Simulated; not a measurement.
Fr61+, configuration [Ar] 3d8.

All-electron calculation, non-relativistic Kohn-Sham, TPSS, spin-polarised, spherical densities, point nucleus; open shells are filled with parallel spins first (spin-orbit coupling, left out, can overturn this in heavy ions); meta-GGA in the generalised Kohn-Sham scheme; relativity is left out, which matters for an element this heavy. Program: a radial shooting solver on a logarithmic mesh with Libxc functionals.

Energy parts (hartree):
total: -19135.5801
kinetic: 19134.1190
electron-nucleus: -40831.1801
Hartree: 2811.4226
exchange-correlation: -249.9415

Orbitals (lengths in bohr, moments of r in powers of bohr; <r^-3> diverges for s and p1/2; r(max) is where P^2 peaks):
| orbital | occ. | eigenvalue (hartree) | <r^2> | <r^-3> | r(max) | <r^4> |
|---|---|---|---|---|---|---|
| 1s down | 1 | -3431.028 | 0.0004036 | - | 0.01154 | 4.102e-07 |
| 1s up | 1 | -3431.028 | 0.0004036 | - | 0.01154 | 4.102e-07 |
| 2s up | 1 | -702.7449 | 0.006177 | - | 0.06242 | 0.00006360 |
| 2s down | 1 | -702.3317 | 0.006173 | - | 0.06240 | 0.00006351 |
| 2p up | 3 | -683.9716 | 0.004541 | 23770 | 0.04835 | 0.00003950 |
| 2p down | 3 | -683.6738 | 0.004537 | 23790 | 0.04833 | 0.00003943 |
| 3s up | 1 | -267.2142 | 0.03520 | - | 0.1662 | 0.001803 |
| 3s down | 1 | -266.8353 | 0.03525 | - | 0.1663 | 0.001808 |
| 3p up | 3 | -258.7858 | 0.03197 | 5743 | 0.1557 | 0.001547 |
| 3p down | 3 | -258.3574 | 0.03203 | 5724 | 0.1557 | 0.001552 |
| 3d up | 5 | -243.9047 | 0.02396 | 1041 | 0.1210 | 0.0009571 |
| 3d down | 3 | -243.3276 | 0.02401 | 1039 | 0.1211 | 0.0009623 |

The highest occupied level is 3d down at -6621.3 eV. Spin moment in Bohr magnetons: 2. The spin density at the nucleus is -9.76 e/bohr^3 (1s -0.14, 2s -26.05, 3s 16.43). Virial ratio -V/T = 2.00008.

Timing: the run behind this took 0.09 s on one thread (processor not recorded).
